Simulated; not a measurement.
Results at the PBE0-D4/def2-TZVP geometry: HOMO–LUMO gap (B3LYP/def2-TZVPP) 5.02 eV; HOMO–LUMO gap (ωB97M-V/def2-TZVPP) 9.04 eV; HOMO energy (B3LYP/def2-TZVPP) -6.53 eV.

Each molecule was computed in one conformer, which needn't be the lowest.

(1) Which molecule gave them?
A. `C=[C]([GaH2])[GaH][F]`
B. `F[CH2][SnH3]`
C. `O[SiH](Cl)[O][GeH3]`
D. `[SiH3][CH2][AlH][TeH]`

Results:

(1) D. The others give `F[CH2][SnH3]`: 7.68, 11.66, -7.85; `C=[C]([GaH2])[GaH][F]`: 4.87, 9.23, -7.36; `O[SiH](Cl)[O][GeH3]`: 8.42, 13.00, -8.63.

B3LYP here is the variant with VWN-RPA as its local correlation; programs differ in this.

Wall times of runs on species here: PBE0-D4/def2-TZVP vibrational analysis (2 runs), 59 to 65 s each. They ran on 2 threads of AMD EPYC 7R13 or Intel Xeon Platinum 8488C, plus one NVIDIA H100 GPU for one of the runs. Shared hosts and GPUs; development build.
